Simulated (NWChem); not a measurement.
|  | SMILES | formula | geometry optimised at |
|---|---|---|---|
| A | [NH2][Sn][Cl] | SnNH2Cl, singlet | PBE-D3(BJ)/def2-SVP |
| B | [SnH2] | SnH2, singlet | PBE0/def2-SVP |
| C | CB(C)S | C2H7BS | PBE0/def2-SVP |
| D | CO[Si@H](O)Cl | CH5ClO2Si | PBE-D3(BJ)/def2-SVP |

Rank by dipole moment, lowest first, as NWChem gives it at r2SCAN0/def2-SVP; def2 core potentials past Kr. Flexible species stand in one conformer each, which need not be the lowest.

B (0.58 D), C (1.31 D), D (1.79 D), A (3.38 D)
